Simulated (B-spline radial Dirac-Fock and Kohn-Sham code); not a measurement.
# Binding energies of Rf¹⁰⁰⁺

System: Rf¹⁰⁰⁺, [He] 2s2 (predicted ground configuration); nuclear rms radius 5.9532 fm (A = 267).

Level of theory: multi-electron Dirac-Fock with separately optimised hole states, Breit and Lamb-shift corrections added in first order; an atomic code on a B-spline grid. Correlation energy is missing from these numbers. Energies are counted from the vacuum level.

All terms are in eV, carry their sign (relaxation lowers the binding energy) and add up to the binding energy; ⟨r⟩ is the mean radius of the orbital in the initial state.

```csv
subshell,−ε (Koopmans),relaxation,Gaunt,retardation,QED,binding energy,⟨r⟩ (bohr)
K,173641.6,-8.66,-567.04,6.77,-406.07,172666.6,0.011
L1,44427.5,-0.53,-76.00,6.81,-78.96,44278.8,0.045
```

For the deepest level, K (1s), the Breit terms make up -0.324 % of the binding energy, QED -0.235 % and orbital relaxation -0.005 %.

Values without a named source are computed, but for edge energies of neutral atoms, which are taken from tables.
